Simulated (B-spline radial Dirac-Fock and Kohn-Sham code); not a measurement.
**Compton profile of Fm⁶⁰⁺**

System: Fm⁶⁰⁺, 1s2 2s2 2p6 3s2 3p6 3d10 4s2 4p6 4d4.

Model: the impulse approximation on Dirac-Fock densities. Program: a B-spline atomic structure program. pz is in atomic units of momentum; subshell profiles are per electron, for a selection of subshells; open shells are spread over both j values by their weights.

| pz | J total | J 3s1/2 | J 3d3/2 | J 4p3/2 | J 4d5/2 |
| --- | --- | --- | --- | --- | --- |
| 0 | 1.353 | 0.0504 | 0.0214 | 0.0604 | 0.0448 |
| 0.62 | 1.350 | 0.0502 | 0.0214 | 0.0604 | 0.0448 |
| 0.83 | 1.347 | 0.0500 | 0.0214 | 0.0604 | 0.0448 |
| 1.1 | 1.342 | 0.0496 | 0.0214 | 0.0603 | 0.0448 |
| 1.5 | 1.332 | 0.0490 | 0.0214 | 0.0602 | 0.0448 |
| 2.1 | 1.312 | 0.0477 | 0.0214 | 0.0596 | 0.0448 |
| 2.8 | 1.279 | 0.0457 | 0.0214 | 0.0582 | 0.0447 |
| 3.8 | 1.215 | 0.0421 | 0.0214 | 0.0540 | 0.0443 |
| 5.1 | 1.109 | 0.0365 | 0.0213 | 0.0449 | 0.0427 |
| 6.9 | 0.9385 | 0.0281 | 0.0212 | 0.0287 | 0.0372 |
| 9.4 | 0.7233 | 0.0175 | 0.0208 | 0.0119 | 0.0242 |
| 13 | 0.5199 | 0.00786 | 0.0190 | 0.00628 | 0.00834 |
| 17 | 0.3777 | 0.00435 | 0.0155 | 0.00557 | 0.00314 |
| 23 | 0.2314 | 0.00396 | 0.00941 | 0.00200 | 0.00276 |
| 32 | 0.1170 | 0.00255 | 0.00349 | 0.000486 | 0.00141 |

J(0) = 1.353. The 4p3/2 subshell gives the largest part, 18 %.

Mean momentum ⟨p⟩ by subshell (a.u.): 1s1/2 132, 2s1/2 46.9, 2p1/2 60.3, 2p3/2 45.7, 3s1/2 23.2, 3p1/2 27.5, 3p3/2 23.2, 3d3/2 27.7, 3d5/2 26.5, 4s1/2 13.9, 4p1/2 15.6, 4p3/2 14.0, 4d3/2 15.9, 4d5/2 15.5.

Values without a named source are computed, but for edge energies of neutral atoms, which are taken from tables.
